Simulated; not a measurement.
Isomers of C₂H₉AlGe, relaxed with PBE0-D4/def2-TZVP; electronic energies, one conformer each and not always the lowest. Functionals use def2-TZVPP; CBS adds triple-zeta CCSD(T) − MP2 to the MP2 limit of def2-TZVPP and def2-QZVPP.

Outer-core shells of Ge are correlated without core-valence functions. Scalar relativity is left out up to krypton. Spin–orbit coupling is left out.

Order them by energy at frozen-core CCSD(T)/CBS, lowest first. (Estimate.)
A. `[AlH2][CH2][CH2][GeH3]`
B. `[CH3][AlH][GeH2][CH3]`
C. `[CH3][GeH2][CH2][AlH2]`
D. `C[CH]([AlH2])[GeH3]`
E. `[CH3][AlH][CH2][GeH3]`

B (0.0 kcal/mol), E (3.0 kcal/mol), C (6.3 kcal/mol), D (18.4 kcal/mol), A (21.5 kcal/mol).

How do MP2/CBS(def2), B3LYP-D4, ωB97M-V, B3LYP place them (kcal/mol, against `[CH3][AlH][GeH2][CH3]`)? (Estimate.)

The program gave:
```csv
isomer,MP2/CBS(def2),B3LYP-D4,ωB97M-V,B3LYP
`C[CH]([AlH2])[GeH3]`,17.6,19.4,18.5,21.1
`[CH3][AlH][CH2][GeH3]`,1.9,3.7,2.4,4.3
`[CH3][GeH2][CH2][AlH2]`,5.0,8.3,5.9,9.6
`[AlH2][CH2][CH2][GeH3]`,21.1,21.8,21.1,22.8
```

B3LYP here is the variant with VWN-RPA as its local correlation; programs differ in this.

Wall times of runs on species here (13 atoms): PBE0-D4/def2-TZVPP single point (5 runs), 3.8 to 4.5 s each; CCSD(T)/def2-TZVPP single point (5 runs), 3.9 to 4.8 min each. They ran on 4 threads of Arm Neoverse V1 or Arm Neoverse V2. The hosts were shared, so the times are rough. The program was a development build.
